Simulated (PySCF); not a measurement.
**Ions at one geometry of [Ac(PH3)]3+**

PySCF 2.14.0, RKS PBE0, Ac Stuttgart RSC 1997 with ECP60, P def2-SVP, H def2-SVP; non-relativistic Hamiltonian with scalar-relativistic core potentials where named; density fitting; no spin-orbit coupling; singlets restricted, open shells unrestricted. The geometry is relaxed for charge +3, singlet, vacuum:

```xyz
5

Ac    0.0000    0.0000   -0.3561
P     0.0000    0.0000    2.7680
H     1.3090    0.0000    3.3295
H    -0.6545    1.1336    3.3295
H    -0.6545   -1.1336    3.3295
```

Energies count from the relaxed state; an electron taken off or put on is at rest in vacuum. Charges and spins are Mulliken's.

```
                     state  energy (eV)  spin squared  charge on Ac1 (e)  spin on Ac1 (e)  dipole about the centre of mass (D)
charge +3, singlet, vacuum         0.00          0.00               2.39             0.00                                 3.29
charge +2, doublet, vacuum       -15.53          0.75               1.60             1.00                                 1.84
```

Q: What does the state charge +4, doublet, vacuum give?

A: energy (eV) 25.25, spin squared 0.75, charge on Ac1 (e) 2.79, spin on Ac1 (e) 0.16, dipole about the centre of mass (D) 11.69.

With an electron taken off (doublet) the charges change, summed by element, by Ac +0.40 e, P +0.27 e, H +0.32 e. The vertical ionisation energy is 25.25 eV, against −ε(HOMO) = 22.89 eV of the relaxed state. The level lies 2.4 eV too high, as is usual for semilocal functionals and global hybrids, which keep a self-interaction error.

With an electron put on (doublet) the charges change, summed by element, by Ac -0.78 e, P -0.01 e, H -0.20 e. The vertical electron affinity is 15.53 eV, against −ε(LUMO) = 17.56 eV of the relaxed state.

Open shells may have lower solutions than those found.

Time and hardware: 5 timed runs behind this (inputs of 5 atoms) took 3.7 to 50 s of wall time each (median 18 s), on 2 threads of Arm Neoverse V1. The hosts were shared with other jobs.
